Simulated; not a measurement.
A set of 12 reactions (redistribution), with CCSD(T)/CBS values in kJ/mol:

```tsv
reaction	ΔE
`O[Si](O)(F)[SiH3]` + `N=C(O)[SiH2][SeH]` → `N=C(O)[SiH2][SiH3]` + `O[Si](O)(F)[SeH]`	-24.5
`NC#[C][GeH3]` + `[SiH3][In]([Cl])[Cl]` → `[Cl][In]([Cl])[GeH3]` + `NC#C[SiH3]`	-44.1
`BC=O` + `O[Si](O)(O)[TeH]` → `O=CB[TeH]` + `O[SiH](O)O`	-30.0
`O[SiH2][GeH2][OH]` + `CBN([SiH3])[SiH3]` → `C[SiH2][GeH2][OH]` + `OBN([SiH3])[SiH3]`	-52.6
`C[CH2][In]([NH2])[SH]` + `[OH][SnH2][Cl]` → `C[CH2][In]([NH2])[Cl]` + `[OH][SnH2][SH]`	-7.4
`FB1BC1` + `[OH][SnH2][F]` → `OB1BC1` + `[F][SnH2][F]`	-23.5
`CC[Si]CC` + `C[O][Ga]([F])[SH]` → `CC[Si]OC` + `C[CH2][Ga]([F])[SH]`	-97.4
`C[SiH2][SiH](N)O` + `FB(S)Cl` → `C[SiH2]B(F)S` + `N[SiH](O)Cl`	-27.3
`O[SiH](F)[TeH]` + `BS[CH2][GeH3]` → `O[SiH2][TeH]` + `BS[CH](F)[GeH3]`	255.6
`O[SiH](F)[TeH]` + `N[SiH2][O][GeH3]` → `N[SiH2][TeH]` + `O[SiH](F)[O][GeH3]`	-28.2
`[OH][GeH2][CH2][SiH](O)F` + `[OH][GeH2][O][SiH](O)O` → `O[SiH](O)O[SiH](O)F` + `[OH][GeH2][CH2][GeH2][OH]`	-53.4
`[Cl][GeH]` + `[CH3][InH][Br]` → `[Cl][Ge][Br]` + `[CH3][InH2]`	14.5
```

Calculated with an electronic-structure code (gas phase, PBE0-D4/def2-TZVP geometries, no zero-point term in ΔE). CCSD(T)/CBS adds triple-zeta CCSD(T) − MP2 to the extrapolated MP2 energy (def2 sets, frozen cores). DFT in def2-TZVPP. B3LYP here is the variant with VWN-RPA as its local correlation; programs differ in this. def2 core potentials past Kr. For Br, Ga, Ge, In, Se, Sn, Te outer-core shells are correlated without core-valence functions, which leaves a few kJ/mol of doubt a bond. Scalar relativity is left out up to krypton. One conformer a species, not always the lowest.

**Question.** Give the mean, mean absolute and largest difference (level minus CCSD(T)/CBS, kJ/mol) for: PBE-D4, B3LYP-D4, ωB97X-V, ωB97M-V, B2PLYP, PBE, SCS-MP2/def2-TZVPP, CCSD/def2-TZVPP, CCSD(T)/def2-TZVPP, HF/def2-QZVPP, SCS-MP2/def2-QZVPP, HF/CBS(def2), MP2/CBS(def2), CCSD/CBS(def2). (Best estimate.)

**Answer.** The calculation gave: 
```csv
level,mean,mean absolute,largest
PBE-D4,-1.4,6.9,-22.2
B3LYP-D4,-1.6,4.5,-11.5
ωB97X-V,0.2,4.1,-12.0
ωB97M-V,-0.6,3.3,8.1
B2PLYP,-0.5,2.3,-5.9
PBE,-1.6,6.7,-23.4
SCS-MP2/def2-TZVPP,1.5,2.0,5.9
CCSD/def2-TZVPP,0.7,2.3,6.5
CCSD(T)/def2-TZVPP,0.7,2.7,6.4
HF/def2-QZVPP,-0.2,4.9,14.5
SCS-MP2/def2-QZVPP,1.1,1.2,4.8
HF/CBS(def2),-0.2,5.0,14.5
MP2/CBS(def2),0.9,2.3,11.4
CCSD/CBS(def2),0.0,1.2,3.7
```

The largest T1 diagnostic in the set is 0.021, for `BC=O` (customary mark 0.02).

CCSD(T)/CBS is a level of theory with its own doubt, and the functionals carry their triple-zeta basis error, so these figures describe this set and don't rank the functionals.

Wall times of runs on species here (3 to 15 atoms): PBE-D4/def2-TZVPP single point (47 runs), 0.45 to 18 s each on 2 to 4 threads, plus one NVIDIA H100 GPU for 7 of the runs; CCSD(T)/def2-QZVPP single point, 8 s on 4 threads; MP2/def2-QZVPP single point (46 runs), 3.7 to 60 s each on 2 to 4 threads, plus one NVIDIA H100 GPU for 9 of the runs; PBE0-D4/def2-TZVP vibrational analysis (33 runs), 4.3 s to 5.6 min each on 2 to 4 threads, plus one NVIDIA H100 GPU for 2 of the runs. They ran on various AMD EPYC, Arm Neoverse and Intel Xeon processors (where recorded). Some hosts and some GPUs were shared with other jobs. The program was a development build.
